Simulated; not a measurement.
A set of 12 reactions (hydrolysis), with CCSD(T)/CBS values in kJ/mol:

```
                                                                   reaction      ΔE
                              `N[C](F)(F)[GeH3]` + H₂O → `NC(O)(F)F` + GeH₄   -22.8
`[NH2][GeH2][NH][GeH2][NH2]` + H₂O → `[NH2][GeH2][OH]` + `[NH2][GeH2][NH2]`    -0.3
                                          `NC(N)=S` + H₂O → `NC(O)=S` + NH₃     5.2
                            `S=CCB1C[SiH2]1` + H₂O → `OCC=S` + `B1C[SiH2]1`    91.3
  `[CH3][Al]([OH])[Se][GaH2]` + H₂O → `[OH][GaH2]` + `[CH3][Al]([OH])[SeH]`    88.1
                 `C=[C](Cl)[AlH][SiH3]` + H₂O → `C=C(O)Cl` + `[AlH2][SiH3]`    89.9
                             `[SiH3][Se]BCl` + H₂O → `OBCl` + `[SiH3][SeH]`   -64.5
     `C#[C][Hf]([Cl])([Cl])[Cl]` + H₂O → `[OH][Hf]([Cl])([Cl])[Cl]` + `C#C`  -107.8
                              `[OH][GaH][SH]` + H₂O → `[OH][GaH][OH]` + H₂S    32.2
                                      `CN(C)CCCN` + H₂O → `NCCO` + `CN(C)C`    51.3
                    `[OH][Al]([OH])[Cl]` + H₂O → `[OH][Al]([OH])[OH]` + HCl    27.5
                                            `CCCC#N` + H₂O → `N#CCCO` + CH₄    46.3
```

Isolated molecules relaxed with PBE0-D4/def2-TZVP; ΔE leaves out vibrations. CCSD(T)/CBS adds triple-zeta CCSD(T) − MP2 to the extrapolated MP2 energy (def2 sets, frozen cores). This one scheme is used for every species. Functionals use def2-TZVPP. B3LYP here is the variant with VWN-RPA as its local correlation; programs differ in this. Elements past krypton have def2 core potentials. For Ga, Ge, Hf, Se outer-core shells are correlated without core-valence functions, which leaves a few kJ/mol of doubt a bond. Scalar relativity is left out up to krypton. Each species was taken in one conformer, which may not be the lowest. Close contacts that the SMILES don't draw, and that count in the energies: Ga···O 2.10 Å in `[CH3][Al]([OH])[Se][GaH2]`.

(1) Give the mean, mean absolute and largest difference (level minus CCSD(T)/CBS, kJ/mol) for: PBE-D4, PBE0-D4, B3LYP-D4, ωB97X-V, ωB97M-V, B2PLYP, PBE, r2SCAN, SCS-MP2/def2-TZVPP, HF/def2-QZVPP, MP2/def2-QZVPP, SCS-MP2/def2-QZVPP, MP2/CBS(def2), CCSD/CBS(def2). (Best estimate.)

The largest T1 diagnostic in the set is 0.016, for `S=CCB1C[SiH2]1` (customary mark 0.02).

CCSD(T)/CBS is a level of theory with its own doubt, and the functionals carry their triple-zeta basis error, so these figures describe this set and don't rank the functionals.

## Answers

(1) Computed: 
```csv
level,mean,mean absolute,largest
PBE-D4,-5.4,6.4,-19.0
PBE0-D4,-3.7,5.8,-16.9
B3LYP-D4,-8.0,8.0,-13.5
ωB97X-V,-10.1,10.1,-20.3
ωB97M-V,-7.7,7.7,-14.6
B2PLYP,-10.1,10.1,-16.2
PBE,-9.8,9.9,-23.7
r2SCAN,-9.3,9.4,-20.5
SCS-MP2/def2-TZVPP,-4.9,5.1,-8.5
HF/def2-QZVPP,-17.5,17.5,-37.6
MP2/def2-QZVPP,2.6,2.8,6.6
SCS-MP2/def2-QZVPP,-2.8,2.9,-7.8
MP2/CBS(def2),4.3,4.3,8.2
CCSD/CBS(def2),-1.9,2.1,-4.1
```

Wall times of runs on species here (2 to 21 atoms): PBE-D4/def2-TZVPP single point (37 runs), 0.2 to 12 s each on 2 to 4 threads, plus one NVIDIA H100 GPU for 3 of the runs; B97M-V/def2-TZVPP single point (31 runs), 0.55 to 18 s each on 2 to 4 threads, plus one NVIDIA H100 GPU for one of the runs; MP2/def2-QZVPP single point (25 runs), 5.5 to 37 s each on 2 to 4 threads, plus one NVIDIA H100 GPU for 3 of the runs; PBE0-D4/def2-TZVP vibrational analysis (31 runs), 0.8 s to 4.9 min each on 2 to 4 threads, plus one NVIDIA H100 GPU for one of the runs. They ran on various AMD EPYC, Arm Neoverse and Intel Xeon processors (where recorded). Some hosts and some GPUs were shared with other jobs. The program was a development build.
